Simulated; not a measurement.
Gas-phase electronic energies from the program, PBE0-D4/def2-TZVP geometries. CBS: MP2 limit from def2 TZ/QZ plus the TZ coupled-cluster correction, frozen cores. This one scheme is used for every species. Each species was taken in one conformer, which may not be the lowest.

Reaction (formal exchange of groups at the Si–C bond): `CC(F)[SiH2][SiH3]` + `BF` → `FB[SiH2][SiH3]` + `CCF`

| species | SCS-MP2/def2-TZVPP energy (Eh) |
| --- | --- |
| `CC(F)[SiH2][SiH3]` | -759.22627 |
| `BF` | -125.73526 |
| `FB[SiH2][SiH3]` | -706.19937 |
| `CCF` | -178.76195 |

(1) Work out ΔE.

Largest T1 diagnostic among the species: 0.015.

## Answers

(1) ΔE = (-706.19937) + (-178.76195) − (-759.22627) − (-125.73526) = 0.00021 Eh = +0.6 kJ/mol. CCSD(T)/CBS gives -3.4 kJ/mol.

The D4 term adds +6.7 kJ/mol with B3LYP and +3.8 kJ/mol with PBE0; it sums over pairs of atoms, weighted by their polarisabilities, and B3LYP, whose exchange is more repulsive, gets the larger term.

B3LYP here is the variant with VWN-RPA as its local correlation; programs differ in this.

Wall-clock times of runs on species here (4 to 14 atoms): PBE0-D4/def2-TZVPP single point (4 runs), 0.3 to 5.5 s each; CCSD(T)/def2-TZVPP single point (4 runs), 0.8 s to 12 min each. They ran on 2 to 4 threads of Arm Neoverse V1 or Arm Neoverse V2 (where recorded). Some hosts were shared, so the times are rough. The program was a development build.
